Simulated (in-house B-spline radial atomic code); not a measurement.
Bk⁴⁺. Computed with a B-spline radial atomic code. Model: all-electron spherical atom, spin shells full or empty, radial basis limit, no spin-orbit coupling, Breit or QED, empty-state partial waves extrapolated as (l+1/2)^-4, RPA, G0W0 and static COHSEX of the highest shell as one setting changes (uncorrelated shells keep exact exchange).

Empty levels are discrete states of a finite basis, so the steps are uneven.

Without the two-electron picture change, core correlation of heavy ions comes too large.

Given: element Bk; charge 4; filled core Rn; hamiltonian one-electron scalar X2C; mean-field start PBE0; highest l of empty states 9; nuclear rms radius 5.8153 fm; lowest nl shells left uncorrelated 0; highest mean-field shell 5f up; box radius 11.96 bohr.

Shell: 5f 7 0 (electrons up and down).

```tsv
highest empty level kept (hartree)	RPA correlation energy (hartree)	G0W0 level (eV)	G0W0 minus most complete (meV)	COHSEX level (eV)	linearised minus solved G0W0 (meV)
8.33	-1.573	-56.072	1429.1	-57.546	-13.8
16.67	-2.1623	-56.486	1014.3	-58.75	-16.6
29.17	?	?	?	?	?
50	-3.3767	-57.069	431.3	-60.512	-21.1
83.33	-4.0605	-57.24	260.7	-61.038	-22.6
150	-5.0548	-57.376	124.9	-61.434	-23.8
250	-5.7299	-57.412	88.9	-61.539	-24.1
500	?	?	?	?	?
1000	-7.3782	-57.488	12.5	-61.784	-24.8
2083.3	-7.8497	-57.497	3.5	-61.812	-24.9
5000	-8.2338	-57.5	0.3	-61.822	-24.9
16667	-8.5077	-57.501	0	-61.822	-24.9
```

Q: What follows for highest empty level kept = 500?

A: RPA correlation energy -6.6745 hartree; G0W0 level -57.463 eV; G0W0 minus most complete 37.7 meV; COHSEX level -61.702 eV; linearised minus solved G0W0 -24.6 meV.

Q: What follows for highest empty level kept = 29.17?

A: RPA correlation energy -2.6858 hartree; G0W0 level -56.787 eV; G0W0 minus most complete 713.8 meV; COHSEX level -59.656 eV; linearised minus solved G0W0 -18.8 meV.

Time and hardware: 12 timed runs behind this took 3 to 6 s of wall time each (median 4.5 s), on one thread of Arm Neoverse V1. The hosts were shared with other jobs.
